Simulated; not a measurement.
Values are calculated unless marked as measured or tabulated.
All-electron atom: U3+ in [Rn] 5f3.

Level of theory: scalar-relativistic Kohn-Sham, PBEsol, spin-polarised, spherical densities, finite nucleus; open shells are filled with parallel spins first (spin-orbit coupling, left out, can overturn this in heavy ions); Fermi nuclear charge, rms radius 5.8571 fm (a radial shooting solver on a logarithmic mesh with Libxc functionals).

Energy parts (eV):
part                       energy
total                  -760647.32
kinetic                 893181.97
electron-nucleus      -1922425.47
Hartree                 281230.91
exchange-correlation    -12634.73

Orbitals (lengths in bohr, moments of r in powers of bohr; r(max) is where P^2 peaks):
orbital  occ.  eigenvalue (eV)    r(max)
1s up       1        -115905.1  0.008134
1s down     1        -115905.1  0.008134
2s up       1        -21693.26   0.04833
2s down     1        -21693.25   0.04833
2p up       3        -18043.58   0.04127
2p down     3        -18043.58   0.04127
3s up       1        -5494.462    0.1368
3s down     1        -5494.199    0.1368
3p up       3        -4480.639    0.1395
3p down     3        -4480.366    0.1395
3d up       5        -3597.036    0.1140
3d down     5        -3596.823    0.1140
4s up       1        -1416.529    0.3046
4s down     1        -1416.347    0.3046
4p up       3        -1085.089    0.3254
4p down     3        -1084.932    0.3255
4d up       5        -750.3713    0.3285
4d down     5        -750.2002    0.3286
4f up       7        -395.5218    0.2854
4f down     7        -395.2593    0.2854
5s up       1        -332.6851    0.6334
5s down     1        -331.7852    0.6330
5p up       3        -230.2566    0.7039
5p down     3        -229.0522    0.7032
5d up       5        -122.2307    0.7973
5d down     5        -120.6865    0.7956
5f up       3         -26.4668     1.060
5f down     0         -24.8106     1.058
6s up       1         -71.1875     1.348
6s down     1         -69.4784     1.350
6p up       3         -46.1509     1.603
6p down     3         -44.7824     1.610
6d up       0         -22.5622     2.182
6d down     0         -21.7628     2.208
7s up       0         -21.8903     3.033
7s down     0         -21.3648     3.067

The highest occupied level is 5f up at -26.467 eV. The spin density at the nucleus is -9.36 e/bohr^3 (1s 0.03, 2s -0.82, 3s -5.60, 4s 5.11, 5s -26.15, 6s 18.07). Spin moment in Bohr magnetons: 3. The density falls to 0.001 e/bohr^3 at r = 3.59 bohr.

Timing: the calculation behind this took 0.35 s of wall time on one thread (processor not recorded).
